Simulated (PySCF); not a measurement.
**Ac⁵²⁺: ionisation energy**

Ac⁵²⁺ [Kr] 4d1 [4d3/2^1, M_J = 3/2] → Ac⁵³⁺ [Kr], as a difference of total energies. Computed with PySCF 2.14 in an even-tempered Gaussian basis (16 s from 8 bohr⁻², ratio 2.8; 14 p from 10 bohr⁻², ratio 2.8; 9 d from 10 bohr⁻², ratio 2.8; 3 f from 37 bohr⁻², ratio 3), with the two-component X2C-1e Hamiltonian. Correlated levels: [Ar] 3d10 frozen; the 90 highest virtual spinors dropped. "Screened" scales the spin-orbit matrix elements by Boettger's factors to mimic the two-electron term; Breit and QED terms are absent.

| method | ionisation energy (eV) |
| --- | --- |
| GHF (spin-free) | 2950.1 |
| GMP2 (spin-free) | 2949.9 |
| GHF (screened spin-orbit) | 2980.8 |
| GMP2 (screened spin-orbit) | 2980.8 |

Breit and QED terms and the two-electron picture change are absent.

The spin-free rows lack the spin-orbit shift.

For comparison: 2980 ± 4 eV (theoretical estimate listed by NIST; NIST Atomic Spectra Database, ionization energies).
